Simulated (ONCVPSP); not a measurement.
**PBE ONCV dataset for Ra (Z = 88), scalar-relativistic all-electron reference.**

The input file (ONCVPSP 4.0.1):

```
# ATOM AND REFERENCE CONFIGURATION
# atsym  z   nc   nv     iexc    psfile
  Ra 88.00   13    4        4      upf
#
#   n    l    f
    1    0    2.00
    2    0    2.00
    2    1    6.00
    3    0    2.00
    3    1    6.00
    3    2   10.00
    4    0    2.00
    4    1    6.00
    4    2   10.00
    4    3   14.00
    5    0    2.00
    5    1    6.00
    5    2   10.00
    6    0    2.00
    6    1    6.00
    7    0    1.50
    7    1    0.50
#
# PSEUDOPOTENTIAL AND OPTIMIZATION
# lmax
    2
#
#   l,   rc,      ep,       ncon, nbas, qcut
    0    2.95    0.00    5   10    5.40
    1    3.35    0.00    3    6    4.40
    2    2.80    0.14    4    8    3.70
#
# LOCAL POTENTIAL
# lloc, lpopt,  rc(5),   dvloc0
    4    5    2.05    0.00
#
# VANDERBILT-KLEINMAN-BYLANDER PROJECTORs
# l, nproj, debl
    0    2    3.30
    1    2    1.30
    2    3    2.40
#
# MODEL CORE CHARGE
# icmod, fcfact, rcfact
    3    2.25    1.10
#
# LOG DERIVATIVE ANALYSIS
# epsh1, epsh2, depsh
   -3.00    5.00    0.02
#
# OUTPUT GRID
# rlmax, drl
    6.00    0.01
#
# TEST CONFIGURATIONS
# ncnf
    4
# nvcnf
#   n    l    f
    4
    6    0    2.00
    6    1    6.00
    7    0    2.00
    7    1    0.00
#
    4
    6    0    2.00
    6    1    6.00
    7    0    1.00
    7    1    0.00
#
    4
    6    0    2.00
    6    1    6.00
    7    0    0.00
    7    1    0.00
#
    4
    6    0    2.00
    6    1    6.00
    7    0    0.00
    7    1    2.00
#
```

Command:

```bash
oncvpsp.x < Ra.dat > Ra.out
```

Resulting log (shortened: citation, most of the input echo, consistency checks and plot data are left out):

```
ONCVPSP  (Optimized Norm-Conservinng Vanderbilt PSeudopotential)
scalar-relativistic version 4.0.1

#   n    l    f        energy (Ha)
    1    0    2.00    -3.8309275E+03
    2    0    2.00    -7.0404911E+02
    2    1    6.00    -5.9291213E+02
    3    0    2.00    -1.7466201E+02
    3    1    6.00    -1.4345633E+02
    3    2   10.00    -1.1460073E+02
    4    0    2.00    -4.2872699E+01
    4    1    6.00    -3.2667570E+01
    4    2   10.00    -2.1793443E+01
    4    3   14.00    -1.0040850E+01
    5    0    2.00    -8.9365128E+00
    5    1    6.00    -5.8923795E+00
    5    2   10.00    -2.5695027E+00
    6    0    2.00    -1.3111908E+00
    6    1    6.00    -6.3465711E-01
    7    0    1.50    -1.3495777E-01
    7    1    0.50    -4.8844753E-02

Reference configufation results
  iterations    23
  all-electron total energy (Ha)   -2.49742679D+04

Begin loop to  construct optimized pseudo wave functions
and semi-local pseudopoentials for all angular momenta

Calculating optimized projector #   1

 for l=   0

    Fraction of norm inside rc  0.977510
    Optimizing pswf for qcut=   5.39 a_B^-1,  ecut=  14.54 Ha
    Residual kinetic energy error=  5.48D-08 Ha

    Energy error per electron        Cutoff
         Ha          eV             Ha
         0.01000     0.27211        6.50
         0.00100     0.02721        8.73
         0.00010     0.00272       10.51
         0.00001     0.00027       11.95

Calculating optimized projector #   2

 for l=   0

    Fraction of norm inside rc  0.108377
    Optimizing pswf for qcut=   5.39 a_B^-1,  ecut=  14.54 Ha
    Residual kinetic energy error=  3.42D-08 Ha

    Energy error per electron        Cutoff
         Ha          eV             Ha
         0.01000     0.27211        4.89
         0.00100     0.02721        7.84
         0.00010     0.00272       10.01
         0.00001     0.00027       11.58

Calculating optimized projector #   1

 for l=   1

    Fraction of norm inside rc  0.945726
    Optimizing pswf for qcut=   4.40 a_B^-1,  ecut=   9.70 Ha
    Residual kinetic energy error=  8.76D-08 Ha

    Energy error per electron        Cutoff
         Ha          eV             Ha
         0.01000     0.27211        2.64
         0.00100     0.02721        3.52
         0.00010     0.00272        4.31
         0.00001     0.00027        6.83

Calculating optimized projector #   2

 for l=   1

    Fraction of norm inside rc  0.043927
    Optimizing pswf for qcut=   4.40 a_B^-1,  ecut=   9.70 Ha
    Residual kinetic energy error=  1.33D-08 Ha

    Energy error per electron        Cutoff
         Ha          eV             Ha
         0.01000     0.27211        1.72
         0.00100     0.02721        2.74
         0.00010     0.00272        3.79
         0.00001     0.00027        6.29

WARNING wellstate: moderately localized bound state found for n= 6 l=  2
WARNING scattering state with energy  0.05000000
WARNING will be used for the first projector

   Wellstate for l =  2  n =  7
     eigenvalue =   0.0500
     asymptotic potential =   0.5500
     half-point radius = 22.3632

   Wellstate for l =  2  n =  9
     eigenvalue =   2.4500
     asymptotic potential =   2.9500
     half-point radius =  5.4644

   Wellstate for l =  2  n = 10
     eigenvalue =   4.8500
     asymptotic potential =   5.3500
     half-point radius =  4.8014

Calculating optimized projector #   1

 for l=   2

    Fraction of norm inside rc  0.077751
    Optimizing pswf for qcut=   3.71 a_B^-1,  ecut=   6.87 Ha
    Residual kinetic energy error=  5.76D-06 Ha

    Energy error per electron        Cutoff
         Ha          eV             Ha
         0.01000     0.27211        1.69
         0.00100     0.02721        2.75
         0.00010     0.00272        3.72
         0.00001     0.00027        5.85

Calculating optimized projector #   2

 for l=   2

    Fraction of norm inside rc  0.145521
    Optimizing pswf for qcut=   3.71 a_B^-1,  ecut=   6.87 Ha
    Residual kinetic energy error=  8.77D-04 Ha

    Energy error per electron        Cutoff
         Ha          eV             Ha
         0.01000     0.27211        4.46
         0.00100     0.02721        6.77
         0.00010     0.00272       21.12
         0.00001     0.00027       36.61

Calculating optimized projector #   3

 for l=   2

    Fraction of norm inside rc  0.140215
    Optimizing pswf for qcut=   3.71 a_B^-1,  ecut=   6.87 Ha
    Residual kinetic energy error=  2.86D-02 Ha

    Energy error per electron        Cutoff
         Ha          eV             Ha
         0.01000     0.27211        8.82
         0.00100     0.02721       13.52
         0.00010     0.00272       26.97
         0.00001     0.00027       40.24

Construct Vanderbilt / Kleinmman-Bylander projectors

B matrix Hermiticity error, ll=   0
   1   2    8.3704E-05

  Orthonormal projector coefficients  5.0495E+00  5.4400E-01

B matrix Hermiticity error, ll=   1
   1   2    2.1568E-05

  Orthonormal projector coefficients  2.6765E+00  3.5271E-01

B matrix Hermiticity error, ll=   2
   1   2   -5.0645E-05
   1   3    6.7150E-05
   2   3    1.6355E-04

  Orthonormal projector coefficients  3.8733E+00  1.2745E+00  2.3933E-01

Model core correction analysis
  based on d2Exc/dn_idn_j

d2excae - all-electron derivatives

   -2.333253D-02   -1.859259D-02   -1.576829D-03   -8.199120D-04
   -1.859245D-02   -2.076764D-02   -3.602089D-03   -8.968956D-04
   -1.576149D-03   -3.600431D-03   -2.444279D-02   -1.756519D-02
   -8.198414D-04   -8.959278D-04   -1.754942D-02   -2.579113D-02

d2excps - pseudofunction derivatives with no core correction

   -3.393078D-02   -2.448888D-02   -2.542877D-03   -1.209856D-03
   -2.449015D-02   -2.266575D-02   -4.254693D-03   -1.067753D-03
   -2.542428D-03   -4.253025D-03   -2.461541D-02   -1.761662D-02
   -1.209908D-03   -1.066795D-03   -1.760087D-02   -2.580615D-02

rms 2nd derivative error    3.433215E-03

rmatch, rhocmatch    1.4571    2.1633

Teter function model core charge with specified parameters

d2excps - pseudofunction derivatives with core correction

   -2.950312D-02   -2.222099D-02   -2.105978D-03   -1.043335D-03
   -2.222159D-02   -2.157478D-02   -4.018659D-03   -9.822197D-04
   -2.105385D-03   -4.016967D-03   -2.457388D-02   -1.760016D-02
   -1.043329D-03   -9.812566D-04   -1.758441D-02   -2.579990D-02

rms 2nd derivative error    2.032623E-03

Pseudoatom total energy  -24.405833

Diagnostic tests using Vanderbilt-Kleinman-Bylander pseudopotentials
  1 or more projectors used as specified by nproj input data

   l    rcore       rmatch      e in        delta e   norm test  slope test

   0   2.9515145   3.0411288  -1.3111908   0.0000005   1.0001085   1.0001008
   0   2.9515145   3.0411288  -0.1349578   0.0000004   1.0000164   1.0000131

   1   3.3666696   3.4688889  -0.6346571  -0.0000005   1.0000667   1.0000653
   1   3.3666696   3.4688889  -0.0488448   0.0000005   1.0000199   1.0000093

   2   2.8135917   2.8990184   0.0500000   0.0000012   1.0000625   1.0000625
   2   2.8135917   2.8990184   2.4500000   0.0000387   1.0002036   1.0002036
   2   2.8135917   2.8990184   4.8500000   0.0000047   1.0003309   1.0003309

 Testing for bound ghosts
   n   l    E NL Schr. Eq   E Basis Diag.   E Cutoff

   1   0       -1.311190       -1.311190     51.71
   2   0       -0.134957       -0.127442     51.71

   2   1       -0.634658       -0.634656     13.82
   3   1       -0.048844       -0.031843     13.82

   3   2       -0.065242       -0.057403     55.91

 Testing for highly-localized positive-energy ghosts
       l    <radius>/rc     E Basis Diag.   E Cutoff

       0        0.460346        2.616629     51.71  WARNING - GHOST(+)

Test configuration 0

   n   l     f        eae           eps        diff
   1   0  2.0000-3830.92751423
   2   0  2.0000 -704.04910966
   2   1  6.0000 -592.91213105
   3   0  2.0000 -174.66201222
   3   1  6.0000 -143.45632606
   3   2 10.0000 -114.60072944
   4   0  2.0000  -42.87269944
   4   1  6.0000  -32.66757049
   4   2 10.0000  -21.79344302
   4   3 14.0000  -10.04084954
   5   0  2.0000   -8.93651282
   5   1  6.0000   -5.89237950
   5   2 10.0000   -2.56950266
   6   0  2.0000   -1.31119080   -1.31119026    5.40D-07
   6   1  6.0000   -0.63465711   -0.63465764   -5.31D-07
   7   0  1.5000   -0.13495777   -0.13495733    4.42D-07
   7   1  0.5000   -0.04884475   -0.04884421    5.41D-07

    Total energies and differences
      AE_ref= -2.49742679D+04  AE_tst= -2.49742679D+04  dif=  0.00D+00
      PS_ref= -2.44058333D+01  PS_tst= -2.44058333D+01  dif=  1.10D-13
      PSP excitation error= -1.10D-13

Test configuration 1

   n   l     f        eae           eps        diff
   1   0  2.0000-3830.90094581
   2   0  2.0000 -704.02254607
   2   1  6.0000 -592.88558064
   3   0  2.0000 -174.63541542
   3   1  6.0000 -143.42973143
   3   2 10.0000 -114.57413411
   4   0  2.0000  -42.84610549
   4   1  6.0000  -32.64098220
   4   2 10.0000  -21.76685889
   4   3 14.0000  -10.01426514
   5   0  2.0000   -8.90999178
   5   1  6.0000   -5.86590726
   5   2 10.0000   -2.54312686
   6   0  2.0000   -1.28497173   -1.28501850   -4.68D-05
   6   1  6.0000   -0.60928112   -0.60935776   -7.66D-05
   7   0  2.0000   -0.12059893   -0.12060664   -7.71D-06

    Total energies and differences
      AE_ref= -2.49742679D+04  AE_tst= -2.49743103D+04  dif= -4.24D-02
      PS_ref= -2.44058333D+01  PS_tst= -2.44482185D+01  dif= -4.24D-02
      PSP excitation error=  2.26D-06

Test configuration 2

   n   l     f        eae           eps        diff
   1   0  2.0000-3831.11208771
   2   0  2.0000 -704.23353264
   2   1  6.0000 -593.09655715
   3   0  2.0000 -174.84636500
   3   1  6.0000 -143.64067711
   3   2 10.0000 -114.78508317
   4   0  2.0000  -43.05696922
   4   1  6.0000  -32.85182607
   4   2 10.0000  -21.97768594
   4   3 14.0000  -10.22508493
   5   0  2.0000   -9.12050053
   5   1  6.0000   -6.07626928
   5   2 10.0000   -2.75315950
   6   0  2.0000   -1.49371631   -1.49376965   -5.33D-05
   6   1  6.0000   -0.81570177   -0.81573324   -3.15D-05
   7   0  1.0000   -0.28321674   -0.28318939    2.73D-05

    Total energies and differences
      AE_ref= -2.49742679D+04  AE_tst= -2.49741101D+04  dif=  1.58D-01
      PS_ref= -2.44058333D+01  PS_tst= -2.42480575D+01  dif=  1.58D-01
      PSP excitation error= -3.01D-05

Test configuration 3

   n   l     f        eae           eps        diff
   1   0  2.0000-3831.35967005
   2   0  2.0000 -704.48080411
   2   1  6.0000 -593.34380972
   3   0  2.0000 -175.09355671
   3   1  6.0000 -143.88786117
   3   2 10.0000 -115.03227425
   4   0  2.0000  -43.30398702
   4   1  6.0000  -33.09880451
   4   2 10.0000  -22.22463120
   4   3 14.0000  -10.47201574
   5   0  2.0000   -9.36681515
   5   1  6.0000   -6.32229822
   5   2 10.0000   -2.99855427
   6   0  2.0000   -1.73618819   -1.73614311    4.51D-05
   6   1  6.0000   -1.05320931   -1.05302559    1.84D-04

    Total energies and differences
      AE_ref= -2.49742679D+04  AE_tst= -2.49737372D+04  dif=  5.31D-01
      PS_ref= -2.44058333D+01  PS_tst= -2.38752151D+01  dif=  5.31D-01
      PSP excitation error=  1.58D-05

Test configuration 4

   n   l     f        eae           eps        diff
   1   0  2.0000-3831.00019261
   2   0  2.0000 -704.12177273
   2   1  6.0000 -592.98474746
   3   0  2.0000 -174.73479469
   3   1  6.0000 -143.52910089
   3   2 10.0000 -114.67350652
   4   0  2.0000  -42.94547397
   4   1  6.0000  -32.74032540
   4   2 10.0000  -21.86618353
   4   3 14.0000  -10.11359119
   5   0  2.0000   -9.00903632
   5   1  6.0000   -5.96473425
   5   2 10.0000   -2.64152231
   6   0  2.0000   -1.38242308   -1.38219667    2.26D-04
   6   1  6.0000   -0.70278263   -0.70245109    3.32D-04
   7   1  2.0000   -0.07673866   -0.07673081    7.85D-06

    Total energies and differences
      AE_ref= -2.49742679D+04  AE_tst= -2.49741335D+04  dif=  1.34D-01
      PS_ref= -2.44058333D+01  PS_tst= -2.42714780D+01  dif=  1.34D-01
      PSP excitation error=  5.44D-05
```

The run took about 4.9 s on one core of a shared server CPU.
